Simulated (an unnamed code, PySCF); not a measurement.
Molecule: fluoronium with 2 HF, H4F3, net charge 1, singlet state. It need not be the lowest isomer of its formula. 
Geometry from a B3LYP-D3(BJ)/def2-TZVP (unnamed code) optimisation:
```xyz
7

F      0.5322     0.6156    -0.0701
H      0.0962     0.1787    -0.9095
H      0.2627     0.2365     0.8623
F     -0.0975    -0.2629     2.0085
H      0.2364     0.0585     2.8277
F     -0.4681    -0.3914    -1.9340
H     -0.2944    -0.1256    -2.8201
```
Charge +1, spin multiplicity 1.

Total electronic energies in hartree. Cores are frozen in the correlated levels unless marked. Spin-orbit coupling is left out. No relativistic terms. CBS(X,Y): correlation extrapolated as X^-3; Hartree-Fock from the larger set. The bracket is a focal-point correction in the basis named.

```csv
level,program,energy (Eh)
HF-D4/def2-TZVPD,PySCF + dftd4,-300.46952
RI-HF/aug-cc-pVTZ,unnamed code,-300.45536
RI-HF/cc-pVQZ,unnamed code,-300.47672
BP86-D4/def2-TZVPD,PySCF + dftd4,-301.76354
PBE0-D3(BJ)/def2-TZVP,unnamed code + dftd3,-301.46883
PBE0-D4/def2-TZVP,unnamed code + dftd4,-301.46835
PBE0/def2-TZVP,unnamed code,-301.46753
PBE0/def2-QZVPP,unnamed code,-301.49031
BHLYP-D3(BJ)/def2-TZVPD,unnamed code + dftd3,-301.64051
BHLYP/def2-TZVPD,unnamed code,-301.63870
TPSSh-D3(BJ)/def2-TZVPD,PySCF + dftd3,-301.74410
r2SCANh-D4/def2-TZVPD,unnamed code + dftd4,-301.61440
r2SCANh/def2-TZVPD,unnamed code,-301.61412
M06-2X/def2-TZVPD,PySCF,(withheld)
CAM-B3LYP-D3(BJ)/def2-TZVPD,unnamed code + dftd3,-301.69119
wB97M-V/def2-TZVPD,unnamed code,-301.66709
B2PLYP/def2-TZVPD,unnamed code,-301.59562
RPA@PBE/cc-pVTZ,unnamed code,-301.65983
"RI-MP2/CBS(aug-cc-pVTZ,aug-cc-pVQZ)",unnamed code,-301.4358
SCS-MP2/cc-pVDZ,unnamed code,-300.94922
CCSD(T)/STO-3G,unnamed code,-296.26190
CCSD(T)/cc-pVDZ,unnamed code,-300.99040
"RI-MP2/CBS(aug-cc-pVTZ,aug-cc-pVQZ)+[CCSD(T)-MP2]/aug-cc-pVTZ",unnamed code,-301.4635
```

Problem. Some entries are withheld; supply them.

Solution. 
- M06-2X/def2-TZVPD, energy (Eh): -301.64673
